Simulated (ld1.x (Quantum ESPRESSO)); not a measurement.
**Building the PAW potential for neptunium (PBE, scalar-relativistic).**

```
Element                 : neptunium
Generator               : ld1.x (Quantum ESPRESSO) 7.5
Type                    : PAW
Functional              : PBE
Relativity              : scalar-relativistic
Frozen core             : [Xe] 4f14
Valence charge          : 25
Reference configuration : 5d10 5f4 6s2 6p6 6d1 7s1 7p0 (charge +1)
Partial waves           : 6s (bound): rcut 1.80, rcutus 2.05 bohr; 7s (bound): rcut 1.80, rcutus 2.05 bohr; 6p (bound): rcut 2.70, rcutus 3.10 bohr; 7p (bound, empty): rcut 2.70, rcutus 3.10 bohr; 5d (bound): rcut 1.15, rcutus 1.25 bohr; 6d (bound): rcut 1.15, rcutus 1.25 bohr; 5f (bound): rcut 1.40, rcutus 1.65 bohr; 5f channel at 2.4 Ry: rcut 1.40, rcutus 1.65 bohr
Local potential         : all-electron potential smoothed inside 1.30 bohr (lloc = -1)
Core correction         : a·sin(br)/r model core inside 0.80 bohr
Augmentation charge     : PSQ, inside the norm-conserving radii
```

Problem. Does the generator finish with these settings?

Solution. No. ld1.x (Quantum ESPRESSO) 7.5 stopped with "new_paw_hamiltonian: negative rho": the spherical valence density built from the smooth waves and the augmentation charge turned negative at some radius.

Cost: the calculation behind this lasted 0.24 s of wall time on one thread (processor not recorded).
